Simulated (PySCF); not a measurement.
C2H12GeOSi2.
Atom-mapped SMILES: `[CH3:1][CH2:2][O:3][SiH2:4][SiH2:5][GeH3:6]` (hydrogens: H7, H8, H9 on C1; H10, H11 on C2; H12, H13 on Si4; H14, H15 on Si5; H16, H17, H18 on Ge6)

Computed with PySCF 2.14.0, PBE0-D3(BJ)/def2-SVP geometry optimisation, gas phase.

Some entries are withheld. Bonds in one row agree within 0.01 Å.

```tsv
coordinate	value
C1–C2	?
C2–O3	1.409 Å
O3–Si4	?
Si4–Si5	2.345 Å
Si5–Ge6	?
C1–H7, C1–H8, C1–H9	1.100 Å
C2–H10, C2–H11	1.108 Å
Si4–H12, Si4–H13	1.500 Å
Si5–H14, Si5–H15	1.497 Å
Ge6–H16, Ge6–H17, Ge6–H18	1.540 Å
C1–C2–O3	?
C2–O3–Si4	125.0°
O3–Si4–Si5	?
Si4–Si5–Ge6	?
```

Task: Fill in the missing values.

Result: 
- C1–C2 = 1.510 Å, drawn single (methyl carbon to sp3 carbon bound to oxygen); 0.01 Å below the sum of covalent radii, 1.52 Å.
- O3–Si4 = 1.673 Å, drawn single (silyl ether oxygen to oxygen-bound silicon); 0.10 Å below the sum of covalent radii, 1.77 Å.
- Si5–Ge6 = 2.385 Å, drawn single (ends: SiH2 silicon; germanium bonded to Si and 3 H); 0.07 Å above the sum of covalent radii, 2.31 Å.
- C1–C2–O3 = 109.3°, at the sp3 carbon bound to oxygen; the outer atoms are 2.381 Å apart.
- O3–Si4–Si5 = 102.4°, at the oxygen-bound silicon; the outer atoms are 3.161 Å apart.
- Si4–Si5–Ge6 = 105.2°, at the SiH2 silicon; the outer atoms are 3.758 Å apart.

Radii are Cordero's, carbon taken as 0.76, 0.73 or 0.69 Å for four, three, and two or fewer neighbours.

PBE0-D3(BJ)/def2-SVP frequencies: not computed here. The numbers are those of one conformer (C1–C2–O3–Si4 -178°, C2–O3–Si4–Si5 -178°, O3–Si4–Si5–Ge6 -4°).

Cost: the PBE0-D3(BJ)/def2-SVP geometry optimisation behind this (18 atoms in its input) took 4.6 min of wall time on one thread of Arm Neoverse V1, with a peak memory of 0.75 GiB. The host was shared with other jobs.
